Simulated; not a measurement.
Isolated molecules relaxed with PBE0-D4/def2-TZVP; ΔE leaves out vibrations. CBS: MP2 limit from def2 TZ/QZ plus the TZ coupled-cluster correction, frozen cores. Functionals use def2-TZVPP. Each species was taken in one conformer, which may not be the lowest.

Consider the cleavage of the Si–B bond: `CSB[SiH3]` + `N[SiH](N)N` → `N[SiH](N)N[SiH3]` + `BSC`.

```tsv
level	ΔE (kJ/mol)	difference from CCSD(T)/CBS
ωB97M-V	-68.1	-4.3
B2PLYP	-65.1	-1.3
PBE	-44.9	18.9
PBE0	-51.8	12.0
HF/def2-TZVPP	-78.9	-15.1
HF/def2-QZVPP	-79.9	-16.1
MP2/def2-QZVPP	-70.8	-7.0
SCS-MP2/def2-QZVPP	-72.5	-8.7
HF/CBS(def2)	-80.0	-16.2
MP2/CBS(def2)	-70.1	-6.3
CCSD(T)/CBS	-63.8	0
```

Largest T1 diagnostic among the species: 0.015.

In def2-TZVPP, CCSD(T) changes the Hartree–Fock value by +14.2 kJ/mol (the triples alone add +1.9 kJ/mol) and MP2 changes it by +8.0 kJ/mol. From PBE to PBE0 (25 % exact exchange), in def2-TZVPP and without D4, ΔE moves by −6.9 kJ/mol. The D4 term adds −4.8 kJ/mol with B3LYP and −2.7 kJ/mol with PBE0; it sums over pairs of atoms, weighted by their polarisabilities, and B3LYP, whose exchange is more repulsive, gets the larger term.

B3LYP here is the variant with VWN-RPA as its local correlation; programs differ in this.

CCSD(T)/CBS has its own doubt, a few kJ/mol and more with outer-core shells, so smaller differences from it don't rank the levels.

Wall-clock times of runs on species here (8 to 14 atoms): PBE0-D4/def2-TZVPP single point (4 runs), 1.7 to 4.7 s each; wB97M-V/def2-TZVPP single point (4 runs), 6 to 18 s each; PBE0-D4/def2-TZVP relaxation (4 runs), 11 s to 1.9 min each; CCSD(T)/def2-TZVPP single point (4 runs), 17 s to 17 min each. They ran on 2 to 4 threads of Arm Neoverse V1 or Arm Neoverse V2 (where recorded). Some hosts were shared, and the program was a development build.
